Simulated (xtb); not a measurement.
xtb input (GFN2-xTB):

```bash
xtb mol.xyz --gfn 2 --ohess tight --chrg 1 --uhf 0
```
mol.xyz:
```
13

C      2.38811441     0.69956926     0.15922565
Si     1.06565644    -0.34159245    -0.57140539
O     -0.55998906     0.43658393    -0.27245997
Si    -1.89395196    -0.24656427     0.61273275
H      2.43802725     1.68628089    -0.20041822
H      2.21949638     0.70838064     1.26173608
H      3.32651432     0.21274852    -0.00461038
H      1.05668391    -0.41132365    -2.09582389
H      0.75355344    -1.68230912     0.00602790
H     -0.67445939     1.32531090    -0.64920257
H     -2.35248806    -1.37723556    -0.19044037
H     -2.87403540     0.92793017     0.64925847
H     -1.35440629    -0.60489875     1.93875561
```

Output:

```
           -------------------------------------------------
          |                Calculation Setup                |
           -------------------------------------------------

           -------------------------------------------------
          |                 G F N 2 - x T B                 |
           -------------------------------------------------

        Reference                      10.1021/acs.jctc.8b01176
      * Hamiltonian:
        H0-scaling (s, p, d)           1.850000    2.230000    2.230000
        zeta-weighting                 0.500000
      * Dispersion:
        s8                             2.700000
        a1                             0.520000
        a2                             5.000000
        s9                             5.000000
      * Repulsion:
        kExp                           1.500000    1.000000
        rExp                           1.000000
      * Coulomb:
        alpha                          2.000000
        third order                    shell-resolved
        anisotropic                    true
        a3                             3.000000
        a5                             4.000000
        cn-shift                       1.200000
        cn-exp                         4.000000
        max-rad                        5.000000

          ...................................................
          :                      SETUP                      :
          :.................................................:
          :  # basis functions                  37          :
          :  # atomic orbitals                  35          :
          :  # shells                           19          :
          :  # electrons                        26          :
          :  max. iterations                   250          :
          :  Hamiltonian                  GFN2-xTB          :
          :  restarted?                      false          :
          :  GBSA solvation                  false          :
          :  PC potential                    false          :
          :  electronic temp.          300.0000000     K    :
          :  accuracy                    1.0000000          :
          :  -> integral cutoff          0.2500000E+02      :
          :  -> integral neglect         0.1000000E-07      :
          :  -> SCF convergence          0.1000000E-05 Eh   :
          :  -> wf. convergence          0.1000000E-03 e    :
          :  Broyden damping             0.4000000          :
          :  net charge                          1          :
          :  unpaired electrons                  0          :
          ...................................................

 iter      E             dE          RMSdq      gap      omega  full diag
   1    -13.8846558 -0.138847E+02  0.877E+00    6.26       0.0  T
   2    -14.0205501 -0.135894E+00  0.611E+00    4.91       1.0  T
   3    -14.0268809 -0.633082E-02  0.390E+00    5.09       1.0  T
   4    -14.0265479  0.333071E-03  0.139E+00    4.97       1.0  T
   5    -14.0307399 -0.419206E-02  0.382E-01    5.20       1.0  T
   6    -14.0317758 -0.103588E-02  0.188E-01    5.14       1.0  T
[...]
   1 H   14 Si          5     1.4538306     1.4558879     1.4524439
   6 C   14 Si          1     1.8823446     1.8823446     1.8823446
   8 O   14 Si          1     1.7790624     1.7790624     1.7790624

           -------------------------------------------------
          |               Frequency Printout                |
           -------------------------------------------------
 projected vibrational frequencies (cm⁻¹)
eigval :       -0.00    -0.00    -0.00    -0.00     0.00     0.00
eigval :      -26.97    -6.78   119.06   160.21   171.25   334.98
eigval :      353.23   429.10   479.48   558.43   578.46   606.74
eigval :      696.72   719.21   736.04   738.32   784.45   805.12
eigval :      815.03   831.32  1054.04  1364.98  1421.47  1435.87
eigval :     2335.28  2354.15  2362.37  2372.16  2378.72  2999.25
eigval :     3004.67  3044.56  3456.60
 reduced masses (amu)
   1: 20.36   2: 13.00   3: 19.98   4: 21.35   5: 16.16   6: 23.21   7:  8.17   8:  6.48
   9:  2.19  10: 15.85  11: 16.16  12:  6.48  13: 18.44  14:  5.46  15: 14.33  16:  2.62
  17:  4.46  18:  4.77  19:  2.49  20:  2.68  21:  2.02  22:  1.90  23: 15.46  24:  2.74
  25:  3.88  26:  4.21  27:  2.22  28:  3.06  29:  1.57  30:  1.58  31:  1.94  32:  1.46
  33:  1.81  34:  2.13  35:  2.06  36:  1.77  37:  1.75  38:  1.69  39:  1.88
 IR intensities (km·mol⁻¹)
   1:  5.93   2:  1.10   3:  6.76   4:  5.60   5:  6.63   6:  6.43   7:  4.79   8:  0.13
   9:  0.15  10:  3.62  11:  2.07  12: 92.43  13:104.86  14: 48.34  15:322.87  16: 18.03
  17:173.30  18: 81.48  19: 43.81  20:193.26  21: 79.55  22:172.06  23:186.08  24: 78.66
Molecule has no symmetry elements
It seems to be the C1 point group
  25:122.47  26:110.87  27:212.35  28: 48.04  29:  6.93  30:  8.33  31:150.04  32: 64.88
  33: 53.57  34:282.55  35:205.43  36:  5.27  37:  6.64  38:  3.60  39: 52.95
 Raman intensities (Ä⁴*amu⁻¹)
   1:  0.00   2:  0.00   3:  0.00   4:  0.00   5:  0.00   6:  0.00   7:  0.00   8:  0.00
   9:  0.00  10:  0.00  11:  0.00  12:  0.00  13:  0.00  14:  0.00  15:  0.00  16:  0.00
  17:  0.00  18:  0.00  19:  0.00  20:  0.00  21:  0.00  22:  0.00  23:  0.00  24:  0.00
  25:  0.00  26:  0.00  27:  0.00  28:  0.00  29:  0.00  30:  0.00  31:  0.00  32:  0.00
  33:  0.00  34:  0.00  35:  0.00  36:  0.00  37:  0.00  38:  0.00  39:  0.00
 output can be read by thermo (or use thermo option).
 writing <g98.out> molden fake output.
 recommended (thermochemical) frequency scaling factor: 1.0
           -------------------------------------------------
          |             Thermodynamic Functions             |
           -------------------------------------------------

c1  symmetry found (for desy threshold:  0.10E+00) used in thermo
 inverting freq            2   6.7756028026546229

          ...................................................
          :                      SETUP                      :
          :.................................................:
          :  # frequencies                          32      :
          :  # imaginary freq.                       1      :
          :  linear?                             false      :
          :  only rotor calc.                    false      :
          :  symmetry                               c1      :
          :  rotational number                       1      :
          :  scaling factor                  1.0000000      :
          :  rotor cutoff                   50.0000000 cm⁻¹ :
          :  imag. cutoff                  -20.0000000 cm⁻¹ :
          :.................................................:

    mode    ω/cm⁻¹     T·S(HO)/kcal·mol⁻¹    T·S(FR)/kcal·mol⁻¹   T·S(vib)
   ------------------------------------------------------------------------
       1      6.78    -2.61909 (  0.03%)    -1.64511 ( 99.97%)    -1.64544
       2    119.06    -0.92891 ( 96.98%)    -0.79933 (  3.02%)    -0.92500
       3    160.21    -0.75949 ( 99.06%)    -0.71144 (  0.94%)    -0.75904
       4    171.25    -0.72203 ( 99.28%)    -0.69171 (  0.72%)    -0.72182
   ------------------------------------------------------------------------

   temp. (K)  partition function   enthalpy   heat capacity  entropy
                                   cal/mol     cal/K/mol   cal/K/mol   J/K/mol
 298.15  VIB   682.                 3391.005     22.088     21.059
         ROT  0.152E+06              888.752      2.981     26.690
         INT  0.104E+09             4279.757     25.069     47.749
         TR   0.871E+27             1481.254      4.968     39.492
         TOT                        5761.0109    30.0374    87.2410   365.0162

       T/K    H(0)-H(T)+PV         H(T)/Eh          T*S/Eh         G(T)/Eh
   ------------------------------------------------------------------------
    298.15    0.918076E-02    0.991867E-01    0.414510E-01    0.577357E-01
   ------------------------------------------------------------------------

         :::::::::::::::::::::::::::::::::::::::::::::::::::::
         ::                  THERMODYNAMIC                  ::
         :::::::::::::::::::::::::::::::::::::::::::::::::::::
         :: total free energy         -13.850766732260 Eh   ::
         ::.................................................::
         :: total energy              -13.908502406517 Eh   ::
         :: zero point energy           0.090005913991 Eh   ::
         :: G(RRHO) w/o ZPVE           -0.032270239734 Eh   ::
         :: G(RRHO) contrib.            0.057735674257 Eh   ::
         :::::::::::::::::::::::::::::::::::::::::::::::::::::
imag cut-off (cm-1) :    5.00
 found            2  significant imaginary frequencies
 writing imag mode distorted coords to xtbhess.xyz
 for further optimization.

optimized geometry written to: xtbopt.xyz

           -------------------------------------------------
Note: The following floating-point exceptions are signalling: IEEE_UNDERFLOW_FLAG IEEE_DENORMAL
normal termination of xtb
          | TOTAL ENERGY              -13.908502406517 Eh   |
          | TOTAL ENTHALPY            -13.809315737309 Eh   |
          | TOTAL FREE ENERGY         -13.850766732260 Eh   |
          | GRADIENT NORM               0.000195551492 Eh/α |
          | HOMO-LUMO GAP               5.044518049934 eV   |
           -------------------------------------------------

------------------------------------------------------------------------
------------------------------------------------------------------------
 total:
 SCF:
 ANC optimizer:
 analytical hessian:
```
